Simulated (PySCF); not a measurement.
## Unknowns

[PySCF: structure optimised with PBE0-D3(BJ)/def2-SVP; PBE0/pcSseg-1 with gauge-including orbitals; couplings computed with B3LYP/pcJ-1 (spin–dipole term left out of most H,H and C,H couplings); fast rotation and ring inversion assumed for equivalent nuclei; in vacuum; no relativistic terms; single conformer]

References, each an isolated molecule treated in the same way: TMS for $^{1}$H (σ = 31.27 ppm) and $^{13}$C (σ = 184.41 ppm). Multiplet labels drop J under 1 Hz and among equivalent protons, and merge close values. Unscaled 3J(H,H) run several per cent high. Acid and N–H amide carbonyl carbons lie up to 10 ppm further downfield in solution (hydrogen bonding). Shifts are as computed. Against solution values, carbons near 30 ppm lie about +2 ppm off and those near 130 ppm about +5 ppm. Of 1211 compounds with measured shifts, 218 miss one by over three times the rms of a fit or turn the order of signals round; such compounds aren't used in these exercises. OH and NH positions are gas-phase values without hydrogen bonding to other molecules.

Question: C₆H₈O₃. $^{1}$H NMR (400 MHz, computed): δ 7.91 (d, J = 1.5 Hz, 1H), 7.24 (m, 1H), 5.55 (m, 1H), 4.60 (m, 1H), 4.39 (m, 1H), 1.93 (quint, J = 1.7 Hz, 3H). $^{13}$C{$^{1}$H} NMR (computed): δ 163.8 (CH), 152.8 (C), 127.8 (CH), 100.2 (CH), 79.3 (CH2), 14.5 (CH3). What is it?

Answer: SMILES CC1=C[C@@H](OC=O)OC1. The formula gives 3 degrees of unsaturation (1 ring in the answer). 6 carbon signals for 6 carbons: no two carbons are equivalent. Carbon types of the structure: 1 × C, 3 × CH, 1 × CH2, 1 × CH3, which accounts for all hydrogens. δC 163.8: ester carbonyl carbon; it is a carbonyl in resonance with an O or N lone pair, the region of acids, esters and amides. δC 127.8: alkene CH; as expected for a trigonal carbon in a double bond. δC 100.2: sp3 carbon bearing two oxygens; 2 electronegative neighbours deshield it. δC 79.3: allylic sp3 CH2 bonded to O; pulled downfield by the heteroatom.

The shifts were computed for this structure.

Question: C₄H₉NO. $^{1}$H NMR (400 MHz, computed): δ 4.17 (br, 1H), 2.72 (d, J = 5.2 Hz, 3H), 1.85 (q, J = 8.4 Hz, 2H), 1.06 (t, J = 8.4 Hz, 3H). $^{13}$C{$^{1}$H} NMR (computed): δ 173.5 (C), 28.8 (CH2), 27.8 (CH3), 9.6 (CH3). Give a structure.

Answer: SMILES CCC(=O)NC. The formula gives 1 degree of unsaturation (no ring in the answer). 4 carbon signals for 4 carbons: no two carbons are equivalent. Carbon types of the structure: 1 × C, 1 × CH2, 2 × CH3, leaving 1 H on heteroatoms. δC 173.5: amide carbonyl carbon; it is a carbonyl in resonance with an O or N lone pair, the region of acids, esters and amides. δC 27.8: methyl carbon bonded to N; pulled downfield by the heteroatom. δC 9.6: methyl carbon; saturated and bonded to C and H only. δH 2.72: hydrogen on a methyl carbon bonded to N; its carbon carries N, an electronegative neighbour. The protons at 1.06 and 1.85 share a coupling of 8.4 Hz (vicinal).

The data come from this structure; uniqueness wasn't tested.

Wall-clock times with 15 to 17 atoms in the input: PBE0/pcSseg-1 NMR shielding (2 runs), 14 to 39 s each; B3LYP/pcJ-1 indirect spin-spin coupling (2 runs), 38 to 88 s each. They ran on one thread of Intel Xeon Platinum 8488C (where recorded). This isn't a like-for-like benchmark. Some hosts were shared, so the times are rough.
